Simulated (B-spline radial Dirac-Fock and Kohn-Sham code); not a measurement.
Md⁺: scattering cross sections and density moments

System: the Md⁺ ion, configuration [Rn] 5f13 7s1.

Input of the calculation (task.json; shells as n, l, electrons):

```json
{"items": [{
  "Z": 101,
  "q": 1,
  "cfg": [[1, 0, 2], [2, 0, 2], [2, 1, 6], [3, 0, 2], [3, 1, 6], [3, 2, 10], [4, 0, 2], [4, 1, 6], [4, 2, 10], [4, 3, 14], [5, 0, 2], [5, 1, 6], [5, 2, 10], [5, 3, 13], [6, 0, 2], [6, 1, 6], [7, 0, 1]],
  "A": 258,
  "rrms": 5.8921,
  "do": ["scatter"],
  "s": [0.0, 0.05, 0.1, 0.15, 0.2, 0.25, 0.3, 0.35, 0.4, 0.45, 0.5, 0.6, 0.7, 0.8, 0.9, 1.0, 1.1, 1.2, 1.4, 1.6, 1.8, 2.0, 2.5, 3.0, 3.5, 4.0, 5.0, 6.0],
  "pz": [0, 0.1, 0.13, 0.18, 0.24, 0.32, 0.43, 0.57, 0.76, 1.0, 1.4, 1.8, 2.4, 3.3, 4.4, 5.8, 7.8, 10.0, 14.0, 19.0, 25.0],
  "hv_scatter": [2000, 5000, 8047.8, 10000, 20000, 50000, 500000, 1000000]
}]}
```

Launch: `python xray_run.py task.json out`

Model: configuration-average Dirac-Fock orbitals. Program: a radial finite-basis atomic code.

* Sum of ⟨r⟩: 54.01 bohr
* Sum of ⟨r²⟩: 66.81 bohr²
* Sum of ⟨1/r⟩: 938.58 per bohr
* Langevin diamagnetic susceptibility: -52.9 × 10⁻⁶ cm³/mol
* Lamb shielding (α²/3)Σ⟨1/r⟩: 16660 ppm

Coherent scattering is the Thomson cross section weighted by f₀², without anomalous dispersion; incoherent scattering is Klein-Nishina weighted by S. The Lamb formula is the non-relativistic shielding expression. Electron correlation is left out.

```
hν (keV)  coherent (b)  incoherent (b)  incoherent per electron (b)
       2          5991           3.387                       0.0339
       5          4366           9.572                       0.0957
  8.0478          3194           14.57                        0.146
      10          2679           17.29                        0.173
      20          1336           27.19                        0.272
      50         386.7           37.83                        0.378
     500         7.383           27.97                        0.280
    1000         1.978           20.83                        0.208
```

Incoherent scattering overtakes coherent scattering between 50 and 500 keV.
